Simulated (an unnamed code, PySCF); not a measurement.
In2(mu-Cl)2(Me)4 (C₄H₁₂Cl₂In₂), SMILES [CH3][In]([CH3])[Cl].[CH3][In]([CH3])[Cl] (of the two monomers; the molecule is their bridged dimer), neutral, multiplicity 1.

Geometry: PBE0-D3(BJ)/def2-SVP. The isomer is the one that the SMILES or the coordinates give; other isomers of the formula were not compared. The def2 effective core potentials stand for the cores of In; spin–orbit coupling is left out.

Vertical ionisation energy (IE) and electron affinity (EA) in eV. Rows of orbital energies are one-electron estimates. Where ΔSCF, EOM or ADC give a negative EA the extra electron is unbound and the value depends on the basis.

```json
[
 {"level": "−ε(HOMO), −ε(LUMO), CAM-B3LYP/def2-SVP (PySCF)", "IE": "8.65", "EA": "-0.70"},
 {"level": "−ε(HOMO), −ε(LUMO), PBE/def2-SVP (PySCF)", "IE": "6.20", "EA": "0.89"},
 {"level": "ΔSCF, PBE/def2-SVPD (unnamed code), final states of multiplicity 2 and 2", "IE": "___", "EA": "___"}
]
```

What belongs in the gaps? (An estimate is asked for; the answer gives what the named calculation found.)


- ΔSCF, PBE/def2-SVPD (unnamed code), final states of multiplicity 2 and 2, IE: 8.48
- ΔSCF, PBE/def2-SVPD (unnamed code), final states of multiplicity 2 and 2, EA: -0.16

What vertical singlet–triplet gap does ΔSCF give with PBE/def2-SVPD (unnamed code)? (Estimate from the structure and the level; the computed values follow.)

4.95 eV (triplet above singlet where positive).
